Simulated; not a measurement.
Consider the formal exchange of groups at the Si–O bond: `BCO[SiH3]` + `OC(F)[SeH]` → `OC(F)([SiH3])[SeH]` + `BCO`.

Computed with an electronic-structure code on PBE0-D4/def2-TZVP structures; ΔE is electronic, products minus reactants. CCSD(T)/CBS adds triple-zeta CCSD(T) − MP2 to the extrapolated MP2 energy (def2 sets, frozen cores). DFT in def2-TZVPP. B3LYP here is the variant with VWN-RPA as its local correlation; programs differ in this. HSE06 is defined as in plane-wave codes. For Se outer-core shells are correlated without core-valence functions, which leaves a few kJ/mol of doubt a bond. Scalar relativity is left out up to krypton. Each species was taken in one conformer, which may not be the lowest. Close contacts that the SMILES don't draw, and that count in the energies: O···B 1.68 Å in `BCO`.

```json
{"level": "PBE-D4", "ΔE (kcal/mol)": "22.6", "difference from CCSD(T)/CBS": "-4.7"}
{"level": "revPBE-D4", "ΔE (kcal/mol)": "22.9", "difference from CCSD(T)/CBS": "-4.4"}
{"level": "BLYP-D4", "ΔE (kcal/mol)": "27.2", "difference from CCSD(T)/CBS": "-0.1"}
{"level": "r2SCAN-D4", "ΔE (kcal/mol)": "26.5", "difference from CCSD(T)/CBS": "-0.8"}
{"level": "B97M-V", "ΔE (kcal/mol)": "29.1", "difference from CCSD(T)/CBS": "1.8"}
{"level": "PBE0-D4", "ΔE (kcal/mol)": "25.8", "difference from CCSD(T)/CBS": "-1.5"}
{"level": "B3LYP-D4", "ΔE (kcal/mol)": "29.4", "difference from CCSD(T)/CBS": "2.1"}
{"level": "r2SCANh-D4", "ΔE (kcal/mol)": "27.3", "difference from CCSD(T)/CBS": "0.0"}
{"level": "BHLYP-D4", "ΔE (kcal/mol)": "33.1", "difference from CCSD(T)/CBS": "5.8"}
{"level": "CAM-B3LYP-D4", "ΔE (kcal/mol)": "30.1", "difference from CCSD(T)/CBS": "2.8"}
{"level": "ωB97X-V", "ΔE (kcal/mol)": "28.0", "difference from CCSD(T)/CBS": "0.7"}
{"level": "ωB97M-V", "ΔE (kcal/mol)": "27.0", "difference from CCSD(T)/CBS": "-0.3"}
{"level": "B2PLYP", "ΔE (kcal/mol)": "29.8", "difference from CCSD(T)/CBS": "2.5"}
{"level": "PBE-QIDH", "ΔE (kcal/mol)": "27.9", "difference from CCSD(T)/CBS": "0.6"}
{"level": "PBE", "ΔE (kcal/mol)": "23.5", "difference from CCSD(T)/CBS": "-3.8"}
{"level": "revPBE", "ΔE (kcal/mol)": "24.8", "difference from CCSD(T)/CBS": "-2.5"}
{"level": "BLYP", "ΔE (kcal/mol)": "29.0", "difference from CCSD(T)/CBS": "1.7"}
{"level": "r2SCAN", "ΔE (kcal/mol)": "26.7", "difference from CCSD(T)/CBS": "-0.6"}
{"level": "PBE0", "ΔE (kcal/mol)": "26.5", "difference from CCSD(T)/CBS": "-0.8"}
{"level": "B3LYP", "ΔE (kcal/mol)": "30.9", "difference from CCSD(T)/CBS": "3.6"}
{"level": "r2SCANh", "ΔE (kcal/mol)": "27.5", "difference from CCSD(T)/CBS": "0.2"}
{"level": "r2SCAN0", "ΔE (kcal/mol)": "28.7", "difference from CCSD(T)/CBS": "1.4"}
{"level": "HSE06", "ΔE (kcal/mol)": "26.5", "difference from CCSD(T)/CBS": "-0.8"}
{"level": "BHLYP", "ΔE (kcal/mol)": "34.6", "difference from CCSD(T)/CBS": "7.3"}
{"level": "CAM-B3LYP", "ΔE (kcal/mol)": "30.9", "difference from CCSD(T)/CBS": "3.6"}
{"level": "LC-ωPBE", "ΔE (kcal/mol)": "26.6", "difference from CCSD(T)/CBS": "-0.7"}
{"level": "RPA@PBE/def2-TZVPP", "ΔE (kcal/mol)": "26.2", "difference from CCSD(T)/CBS": "-1.1"}
{"level": "HF/def2-SVP", "ΔE (kcal/mol)": "39.2", "difference from CCSD(T)/CBS": "11.9"}
{"level": "MP2/def2-SVP", "ΔE (kcal/mol)": "25.1", "difference from CCSD(T)/CBS": "-2.2"}
{"level": "CCSD/def2-SVP", "ΔE (kcal/mol)": "26.8", "difference from CCSD(T)/CBS": "-0.5"}
{"level": "CCSD(T)/def2-SVP", "ΔE (kcal/mol)": "24.9", "difference from CCSD(T)/CBS": "-2.4"}
{"level": "HF/def2-TZVPP", "ΔE (kcal/mol)": "42.1", "difference from CCSD(T)/CBS": "14.8"}
{"level": "MP2/def2-TZVPP", "ΔE (kcal/mol)": "27.1", "difference from CCSD(T)/CBS": "-0.2"}
{"level": "CCSD/def2-TZVPP", "ΔE (kcal/mol)": "29.7", "difference from CCSD(T)/CBS": "2.4"}
{"level": "CCSD(T)/def2-TZVPP", "ΔE (kcal/mol)": "27.4", "difference from CCSD(T)/CBS": "0.1"}
{"level": "HF/def2-QZVPP", "ΔE (kcal/mol)": "42.5", "difference from CCSD(T)/CBS": "15.2"}
{"level": "MP2/def2-QZVPP", "ΔE (kcal/mol)": "27.3", "difference from CCSD(T)/CBS": "0.0"}
{"level": "SCS-MP2/def2-QZVPP", "ΔE (kcal/mol)": "29.4", "difference from CCSD(T)/CBS": "2.1"}
{"level": "HF/CBS(def2)", "ΔE (kcal/mol)": "42.6", "difference from CCSD(T)/CBS": "15.3"}
{"level": "CCSD/CBS(def2)", "ΔE (kcal/mol)": "29.6", "difference from CCSD(T)/CBS": "2.3"}
{"level": "CCSD(T)/CBS", "ΔE (kcal/mol)": "27.3", "difference from CCSD(T)/CBS": "0"}
```

Largest T1 diagnostic among the species: 0.012.

At CCSD(T), def2-SVP lies −2.4 kcal/mol from the extrapolated value and def2-TZVPP +0.1 kcal/mol. From r2SCAN to r2SCAN0 (25 % exact exchange), in def2-TZVPP and without D4, ΔE moves by +2.0 kcal/mol.

CCSD(T)/CBS has its own doubt, a few kJ/mol and more with outer-core shells, so smaller differences from it don't rank the levels.

Wall times of runs on species here (7 to 11 atoms): revPBE-D4/def2-TZVPP single point (4 runs), 1.2 to 7.5 s each; LC-wPBE/def2-TZVPP single point (4 runs), 1.6 to 11 s each; r2SCAN-D4/def2-TZVPP single point (4 runs), 2.8 to 15 s each; CCSD(T)/def2-SVP single point (4 runs), 1.1 to 20 s each; MP2/def2-QZVPP single point (4 runs), 10 to 69 s each; CCSD(T)/def2-TZVPP single point (4 runs), 20 s to 5.4 min each. They ran on 2 to 4 threads of various AMD EPYC, Arm Neoverse and Intel Xeon processors. The hosts were shared with other jobs. The program was a development build.
